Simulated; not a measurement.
Results of a calculation; reference values are marked as such.
The uranium ion U15+, configuration [Xe] 4f14 5d9. Level of theory: Dirac Kohn-Sham, BLYP, spin-unpolarised, spherical densities, point nucleus; open shells fill j = l - 1/2 first (a radial shooting solver on a logarithmic mesh with Libxc functionals).

Radial electron density D(r) = 4 pi r^2 rho(r):

r (bohr),D(r) (e/bohr)
0.000547,10.37
0.0007237,15.20
0.0009653,22.26
0.001277,31.80
0.00169,44.58
0.002254,61.50
0.002982,81.35
0.003977,103.7
0.005263,124.2
0.006963,138.6
0.009287,142.6
0.01229,135.6
0.01626,126.1
0.02169,129.2
0.02869,151.8
0.03796,175.6
0.05063,170.5
0.067,146.7
0.08936,153.0
0.1182,172.6
0.1564,140.0
0.2086,105.7
0.2761,122.8
0.3653,101.8
0.4872,51.79
0.6446,37.65
0.8529,26.34
1.138,8.509
1.505,1.104
2.007,0.04121
2.656,0.0003397

D(r) has 4 maxima, at r = 0.00878, 0.0421, 0.117, 0.292 bohr, and minima at 0.0180, 0.0743, 0.209 bohr, inside which lie 2.07, 10.91, 30.14 electrons.

The calculation behind this took 0.18 s (wall time) on one thread (processor not recorded).
